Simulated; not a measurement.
System: C5H10Se (charge 0, singlet). SMILES: [SeH]C1CCCC1
Geometry from a B3LYP-D3(BJ)/def2-TZVP optimisation:
```xyz
16

Se     1.4327     0.8415    -0.1560
C     -0.0033    -0.4865     0.1272
C     -0.9059    -0.7484    -1.0742
C     -2.1188    -1.4549    -0.4465
C     -2.2492    -0.8575     0.9814
C     -0.9755    -0.0079     1.2080
H      2.1346     0.0633    -1.1903
H      0.4825    -1.4100     0.4438
H     -1.2006     0.2064    -1.5160
H     -0.4188    -1.3364    -1.8526
H     -1.9339    -2.5291    -0.3887
H     -3.0236    -1.3195    -1.0390
H     -2.3254    -1.6510     1.7252
H     -3.1455    -0.2454     1.0809
H     -0.5663    -0.1093     2.2126
H     -1.1978     1.0509     1.0514
```

Property: size of the dipole moment, in D. Set-up: spin-orbit terms left out; 6-31G* and kin with 6d, 5d where marked; no dispersion term unless named; non-relativistic; LANL2DZ with its own core potentials from Na on. Ab initio and DFT rows: single points at B3LYP-D3(BJ) geometries.

```
level                              program  size of the dipole moment (D)
---------------------------------  -------  -----------------------------
B3LYP/STO-3G                       unnamed                           1.56
B3LYP/3-21G                        unnamed                           1.67
B3LYP/LANL2DZ                      unnamed                           1.93
B3LYP/6-31G                        unnamed                           2.01
B3LYP/6-31G*                       unnamed                           1.92
B3LYP/6-31G**                      unnamed                           1.90
B3LYP/def2-SVP                     unnamed                           1.57
B3LYP/6-31G* with LANL2DZ past Ar  unnamed                           1.89
```

No value to compare with is used here. The 8 habitual levels span 1.56 (B3LYP/STO-3G) to 2.01 D (B3LYP/6-31G).

The sets are all those run for this method; left out are runs that failed, that the program found above a lower state of the same kind, or whose <S^2> lies over 0.5 above the pure value.
